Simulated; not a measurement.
The numbers below are computed, except where a source is named.
Problem. Excited configurations of Cm+: one electron is placed in a higher orbital outside [Rn] 5f8. The ground configuration is [Rn] 5f7 7s2. Level of theory: Dirac Kohn-Sham, PBEsol, spin-unpolarised, spherical densities, point nucleus; open shells fill j = l - 1/2 first (a radial shooting solver on a logarithmic mesh with Libxc functionals). Excitation = E - E(ground); binding = E(ion) - E, where the ion is the core of charge +2; n* = 2/sqrt(2 binding) in atomic units, and the quantum defect is n - n*.

outer orbital  excitation (eV)  binding (eV)     n*  quantum defect  eigenvalue (eV)  <r> (bohr)
6d3/2                    1.111         9.717  2.367           3.633           -6.183       3.041
7s1/2                   -1.108        11.937  2.135           4.865           -9.130       3.660
7p1/2                    2.240         8.588  2.517           4.483           -6.415       4.524
7d3/2                    6.243         4.585  3.445           3.555           -3.445       7.794
7f5/2                    8.500         2.328  4.835           2.165           -1.765       15.10

Estimate the row for 6f5/2.

Solution. excitation (eV) 7.361; binding (eV) 3.467; n* 3.962; quantum defect 2.038; eigenvalue (eV) -2.468; <r> (bohr) 8.828. The Delta-SCF ionisation energy is 10.828 eV (NIST Atomic Spectra Database: 12.4 eV, semi-empirical). Self-interaction in the functional shifts the binding energies and quantum defects, so they are the method's values and not measured ones. Spin polarisation and multiplet splitting are left out, so open shells lie too high by an amount that depends on their filling. A negative excitation energy means that this level of theory puts the configuration below the NIST ground configuration.

Beside tabulated values, note that spin-unpolarised runs miss the spin-polarisation part of the exchange energy of open shells.

Cost: 8 timed runs behind this took 0.3 to 0.37 s of wall time each (median 0.33 s), on one thread (processor not recorded).
